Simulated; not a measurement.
Input file:

```yaml
crystal:
  periodic: [false, false, false]
  atoms:
    - { symbol: Sn, position_ang: [0.0, 0.0, 0.0] }
    - { symbol: H, position_ang: [1.0906, 0.0, 1.6043] }
    - { symbol: O, position_ang: [2.0665, 0.0, 0.6288] }
    - { symbol: H, position_ang: [2.3829, -0.9521, 0.5121] }
    - { symbol: O, position_ang: [-0.9232, 1.5994, -0.6527] }
    - { symbol: H, position_ang: [-1.881, 1.3686, -0.8751] }
    - { symbol: H, position_ang: [-0.8195, -1.4198, -0.5794] }
basis:
  gaussian: { orbitals: def2-SVP }
hamiltonian:
  xc: pbe
relax:
  f_tol: 0.15
  max_steps: 25
  restrain:
    - { distance: [1, 2], at: 1.01, k: 30.0 }
    - { distance: [0, 1], at: 2.94, k: 30.0 }
    - { distance: [0, 2], at: 3.16, k: 30.0 }
```

Launched with:

```bash
$ dft run input.yaml --threads 1 --pin off --max-ram 2048MiB --backend cpu --events-out ev --progress --plain --runs-dir out
```

Hardware: 1 thread of Arm Neoverse V2, on a shared host.

Problem. Roughly how long does this run take, and how much memory?

Solution. 29 s, with a peak of 0.12 GiB, for 16 ionic steps.
